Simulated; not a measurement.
Isoelectronic series with 3 electrons, all held in the configuration [He] 2s1, which need not be the ground one along the series. Method: Dirac Kohn-Sham, PBE, spin-unpolarised, spherical densities, point nucleus; computed with a radial shooting solver on a logarithmic mesh with Libxc functionals. Total energies (hartree) and orbital eigenvalues (eV):

ion     E (hartree)      2s1/2      1s1/2
In46+   -2742.86424  -7866.391  -32309.06
La54+    -3770.3567  -10934.80  -44550.76
Tb62+    -4990.4983  -14612.66  -59094.60
Ta70+    -6423.4696  -18973.86  -76173.87
Tl78+    -8096.6762  -24119.35  -96104.98
Ac86+   -10048.3287  -30190.79  -119328.3
Bk94+   -12333.8575  -37395.08  -146481.3
Db102+  -15038.4927  -46052.61  -178541.2

Run times: 8 timed runs behind this needed 0.02 to 0.03 s of wall time each (median 0.03 s), on one thread (processor not recorded).
